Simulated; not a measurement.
Stepwise reaction of `C[O][In]([CH3])[O]C` with ammonia, as a gas-phase model of exchange steps in deposition or etching. ΔE in kJ/mol.

Computed with an electronic-structure code on PBE0-D4/def2-TZVP structures; ΔE is electronic, products minus reactants. CBS: MP2 limit from def2 TZ/QZ plus the TZ coupled-cluster correction, frozen cores. This one scheme is used for every species. DFT in def2-TZVPP. B3LYP here is the variant with VWN-RPA as its local correlation; programs differ in this. def2 core potentials past Kr. For In outer-core shells are correlated without core-valence functions, which leaves a few kJ/mol of doubt a bond. One conformer a species, not always the lowest.

```
step                                                        reaction  PBE-D4  B3LYP-D4  ωB97M-V  CCSD(T)/CBS
   2  `C[O][In]([CH3])[NH2]` + NH₃ → `[CH3][In]([NH2])[NH2]` + CH₃OH    26.5      27.1     22.7         24.1
```

Problem. Give the row of step 1, `C[O][In]([CH3])[O]C` + NH₃ → `C[O][In]([CH3])[NH2]` + CH₃OH. (An estimate is asked.)

Solution. The program gave:
```json
{"step": "1", "reaction": "`C[O][In]([CH3])[O]C` + NH₃ → `C[O][In]([CH3])[NH2]` + CH₃OH", "PBE-D4": "19.3", "B3LYP-D4": "20.9", "ωB97M-V": "15.4", "CCSD(T)/CBS": "16.8"}
```

Problem. By hand: ΔE of the 2 steps together at CCSD(T)/CBS.

Solution. (16.8) + (24.1) = 40.9 kJ/mol, or 20.5 kJ/mol a step.

In ΔE each step is higher than the one before. All are uphill at CCSD(T)/CBS. PBE-D4 differs from CCSD(T)/CBS by 2.4 to 2.5 kJ/mol a step. Isolated molecules leave out the surface, adducts and barriers. Largest T1 diagnostic: 0.015.

Wall-clock times of runs on species here (4 to 15 atoms): PBE-D4/def2-TZVPP single point (5 runs), 1.1 to 5.5 s each on 2 to 4 threads, plus one NVIDIA H100 GPU for 2 of the runs; PBE0-D4/def2-TZVP vibrational analysis (5 runs), 7.5 s to 5.5 min each on 2 to 4 threads, plus one NVIDIA H100 GPU for 2 of the runs. The processor was AMD EPYC 7R13 (where recorded). Some hosts and some GPUs were shared, so the times are rough. The program was a development build.
